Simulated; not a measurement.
Fm2+, configuration [Rn] 5f10 6d2 (not the ground configuration). Method: Dirac Kohn-Sham, PBE, spin-unpolarised, spherical densities, point nucleus; open shells are shared between the two j in proportion to 2j + 1; computed with a radial shooting solver on a logarithmic mesh with Libxc functionals.

Normalised radial functions P(r) = r R(r) (large component), r in bohr:

r           6d3/2    6d5/2
0.001726   0.0001   0.0000
0.002358   0.0002   0.0001
0.003195   0.0004   0.0002
0.004365   0.0009   0.0004
0.005916   0.0018   0.0009
0.008082   0.0036   0.0022
0.01095    0.0073   0.0048
0.01496    0.0146   0.0104
0.02028    0.0278   0.0211
0.02771    0.0510   0.0412
0.03755    0.0851   0.0722
0.0513     0.1271   0.1130
0.06952    0.1549   0.1450
0.09498    0.1309   0.1330
0.1287     0.0240   0.0418
0.1759    -0.1379  -0.1130
0.2383    -0.2141  -0.2045
0.3256    -0.0735  -0.0960
0.4413     0.2019   0.1641
0.6029     0.3244   0.3137
0.817      0.0952   0.1340
1.116     -0.3380  -0.2709
1.513     -0.6557  -0.6026
2.067     -0.7161  -0.7036
2.801     -0.5557  -0.5783
3.826     -0.3073  -0.3409
5.186     -0.1155  -0.1377
7.085     -0.0238  -0.0310

6d3/2: eigenvalue -16.658 eV, 3 radial nodes at r = 0.135, 0.355, 0.879 bohr, <r> = 2.33 bohr, 90 % of the charge inside 3.53 bohr. 6d5/2: eigenvalue -15.584 eV, 3 radial nodes at r = 0.141, 0.367, 0.913 bohr, <r> = 2.46 bohr, 90 % of the charge inside 3.72 bohr.

Time and hardware: the run behind this took 0.25 s (wall time) on one thread (processor not recorded).
